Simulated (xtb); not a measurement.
xtb input:

```bash
xtb mol.xyz --gfn 2 --sp --chrg 1 --uhf 0
```
mol.xyz:
```
2

Mg    -0.00000000    -0.00000000    -0.75868323
F      0.00000000     0.00000000     1.01157765
```

**Question.** Predict the final energy.

**Answer.** -4.75178 Eh (GFN2-xTB).
